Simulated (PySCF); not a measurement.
C₅H₁₁ClOSi₂.
Numbering: `[CH3:1][CH2:2][C:3]([C:4](=[O:5])[Cl:6])=[C:7]([SiH3:8])[SiH3:9]` (hydrogens: H10, H11, H12 on C1; H13, H14 on C2; H15, H16, H17 on Si8; H18, H19, H20 on Si9)

Computed with PySCF at PBE0/pcSseg-1, non-relativistic, on one gas-phase PBE0-D3(BJ)/def2-SVP geometry that isn't relaxed in the solvent. The solvent is an IEF-PCM continuum (van der Waals radii × 1.2). The model holds no explicit solvent molecules, cavitation or dispersion.

Gas phase at PBE0/pcSseg-1: HOMO -8.32 eV, LUMO -2.78 eV, dipole 2.72 D.

Problem. What does the continuum do to the energy, the frontier levels and the dipole at PBE0/pcSseg-1 in benzene and chloroform?

Solution. 
| solvent | ε | E(solvent) − E(gas) (kJ/mol) | polarisation term (kJ/mol) | distortion of the solute (kJ/mol) | HOMO (eV) | LUMO (eV) | dipole (D) |
| --- | --- | --- | --- | --- | --- | --- | --- |
| benzene | 2.271 | -4.99 | -5.35 | 0.36 | -8.22 | -2.71 | 3.10 |
| chloroform | 4.711 | -8.07 | -9.04 | 0.97 | -8.18 | -2.68 | 3.34 |

The polarisation term is half the interaction of the solute with the surface charges that it induces; the rest is the cost of distorting the solute's density. The sum is the electrostatic part of solvation alone. From benzene to chloroform the lowering changes by a factor 1.62, Onsager's factor (ε − 1)/(2ε + 1) by 1.55 and ε itself by 2.1.

Problem. Which radius a makes the point-dipole formula ΔE = −[(ε − 1)/(2ε + 1)]·μ²/a³ give the value in chloroform, with the gas-phase dipole?

Solution. μ = 1.070 au and |ΔE| = 0.00307 Eh give a = 2.70 Å; the farthest nucleus lies 3.64 Å from the centroid of the nuclei, so such a sphere wouldn't even hold the nuclei. The formula assumes a rigid point dipole at the centre of a sphere.

Problem. Which Mulliken charges (PBE0/pcSseg-1) respond most in benzene (means over atoms taken as equivalent)?

Solution. 
```
  atoms           environment  gas (e)  solvent (e)  change
     O5       carbonyl oxygen   -0.334       -0.347  -0.013
    Si8          SiH3 silicon   +0.487       +0.493  +0.006
     C4    acyl halide carbon   +0.350       +0.355  +0.005
    Si9          SiH3 silicon   +0.593       +0.597  +0.004
    Cl6  chlorine bonded to C   -0.110       -0.114  -0.004
H13/H14    methylene hydrogen   +0.153       +0.157  +0.004
```

Problem. How do the nuclear quadrupole coupling constants eQVzz/h respond in benzene?

Solution. 
```tsv
nucleus	Q (barn)	gas (MHz)	solvent (MHz)	η gas	η solvent
17O at O5	-0.0256	8.95	8.87	0.37	0.34
35Cl at Cl6	-0.0817	-64.26	-64.17	0.31	0.30
```

Time: 85 s of wall time. Hardware: one thread of an Arm Neoverse N1, shared host. This is the whole shielding run at PBE0/pcSseg-1 in chloroform, SCF included.

Shape of the structure used: `[CH3:1][CH2:2][C:3]([C:4](=[O:5])[Cl:6])=[C:7]([SiH3:8])[SiH3:9]`: C1–C2–C3–C4 -81°, C2–C3–C4–O5 177°.
